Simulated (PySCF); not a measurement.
Someone meant to run PBE0/6-31G*, IEF-PCM(water) run with PySCF on methylsilane (CH6Si), singlet, at a GFN2-xTB geometry.

Here is a job for PySCF.
```python
from pyscf import gto, scf, dft, solvent

mol = gto.M(
    atom='''
C    -0.012982    0.003921   -1.250229
Si    0.006698   -0.002023    0.645100
H    -0.011472   -1.007123   -1.648301
H    -0.896506    0.506413   -1.634364
H     0.856732    0.516187   -1.652539
H     0.004136    1.376816    1.139467
H    -1.179771   -0.700412    1.145246
H     1.210993   -0.687083    1.120463
''',
    basis='6-31g*',
    charge=0,
    spin=0,
    verbose=4,
)

mf = dft.RKS(mol)
mf.xc = 'pbe0'
mf.PCM()
mf.kernel()
```

It wrote (shortened):

```
PySCF version 2.14.0

[INPUT] verbose = 4
[INPUT] num. atoms = 8
[INPUT] num. electrons = 26
[INPUT] charge = 0
[INPUT] spin (= nelec alpha-beta = 2S) = 0
[INPUT] symmetry False subgroup None
[INPUT] Mole.unit = angstrom
[INPUT] Symbol           X                Y                Z      unit          X                Y                Z       unit  Magmom
[INPUT]  1 C     -0.012982000000   0.003921000000  -1.250229000000 AA   -0.024532424549   0.007409616134  -2.362590402989 Bohr   0.0
[INPUT]  2 Si     0.006698000000  -0.002023000000   0.645100000000 AA    0.012657385582  -0.003822915950   1.219062322957 Bohr   0.0
[INPUT]  3 H     -0.011472000000  -1.007123000000  -1.648301000000 AA   -0.021678938101  -1.903186643750  -3.114837460847 Bohr   0.0
[INPUT]  4 H     -0.896506000000   0.506413000000  -1.634364000000 AA   -1.694150809029   0.956981875919  -3.088500347849 Bohr   0.0
[INPUT]  5 H      0.856732000000   0.516187000000  -1.652539000000 AA    1.618988842151   0.975452059061  -3.122846120163 Bohr   0.0
[INPUT]  6 H      0.004136000000   1.376816000000   1.139467000000 AA    0.007815907251   2.601805163919   2.153280557980 Bohr   0.0
[INPUT]  7 H     -1.179771000000  -0.700412000000   1.145246000000 AA   -2.229444079704  -1.323586854359   2.164201285254 Bohr   0.0
[INPUT]  8 H      1.210993000000  -0.687083000000   1.120463000000 AA    2.288445108765  -1.298398694845   2.117368202709 Bohr   0.0

nuclear repulsion = 62.7681276358332
number of shells = 26
number of NR pGTOs = 102
number of NR cGTOs = 44
basis = 6-31g*
ecp = {}

******** <class 'pyscf.dft.rks.RKS'> ********
method = RKS
initial guess = minao
damping factor = 0
level_shift factor = 0
DIIS = <class 'pyscf.scf.diis.CDIIS'>
diis_start_cycle = 1
diis_space = 8
diis_damp = 0
SCF conv_tol = 1e-09
SCF conv_tol_grad = None
SCF max_cycles = 50
direct_scf = True
direct_scf_tol = 1e-13
XC library pyscf.dft.libxc version 7.1.2
    S. Lehtola, C. Steigemann, M. J. T. Oliveira, and M. A. L. Marques,  SoftwareX 7, 1–5 (2018)
XC functionals = pbe0
    C. Adamo and V. Barone,  J. Chem. Phys. 110, 6158 (1999)
    M. Ernzerhof and G. E. Scuseria,  J. Chem. Phys. 110, 5029 (1999)
radial grids:
    Treutler-Ahlrichs [JCP 102, 346 (1995); DOI:10.1063/1.469408] (M4) radial grids

becke partition: Becke, JCP 88, 2547 (1988); DOI:10.1063/1.454033
pruning grids: <function nwchem_prune>
grids dens level: 3
symmetrized grids: False
atomic radii adjust function: <function treutler_atomic_radii_adjust>
small_rho_cutoff = 0
Set gradient conv threshold to 3.16228e-05
Initial guess from minao.
tot grids = 92152
init E= -330.791854482372
  HOMO = -0.36970265718212  LUMO = -0.00298082739112582  gap/eV = 9.97901
cycle= 1 E= -330.979468437656  delta_E= -0.188  |g|= 0.291  |ddm|= 2.12
  HOMO = -0.281630799565502  LUMO = 0.0611297543000231  gap/eV = 9.32699
cycle= 2 E= -330.973450132007  delta_E= 0.00602  |g|= 0.321  |ddm|= 0.507
  HOMO = -0.332255309205285  LUMO = 0.0484224380289926  gap/eV = 10.35877
cycle= 3 E= -331.001592845007  delta_E= -0.0281  |g|= 0.0119  |ddm|= 0.28
  HOMO = -0.330777150287404  LUMO = 0.0477628246026587  gap/eV = 10.30060
cycle= 4 E= -331.001643790864  delta_E= -5.09e-05  |g|= 0.00159  |ddm|= 0.0188
  HOMO = -0.331011233362307  LUMO = 0.0480280042645647  gap/eV = 10.31418
cycle= 5 E= -331.00164491881  delta_E= -1.13e-06  |g|= 0.000114  |ddm|= 0.00266
  HOMO = -0.330991518287561  LUMO = 0.0480345916185261  gap/eV = 10.31383
cycle= 6 E= -331.001644922945  delta_E= -4.13e-09  |g|= 2.56e-05  |ddm|= 0.000172
  HOMO = -0.330994122858254  LUMO = 0.0480316520241604  gap/eV = 10.31382
cycle= 7 E= -331.001644923156  delta_E= -2.11e-10  |g|= 6.23e-06  |ddm|= 4.55e-05
  HOMO = -0.330992309885995  LUMO = 0.0480331493570825  gap/eV = 10.31381
Extra cycle  E= -331.001644923164  delta_E= -7.84e-12  |g|= 4e-06  |ddm|= 1.44e-05
converged SCF energy = -331.001644923164
```

Problem. What went wrong, and how is it mended?

Solution. mf.PCM() returns a new object, which wasn't kept. The run ends without an error, but with the wrong result: -331.00164 Eh against -331.00247 Eh for the correct input (0.516 kcal/mol). Mend: mf = mf.PCM().
```diff
 mf.xc = 'pbe0'
-mf.PCM()
+mf = mf.PCM()
+mf.with_solvent.method = 'IEF-PCM'
+mf.with_solvent.eps = 78.3553
 mf.kernel()
```
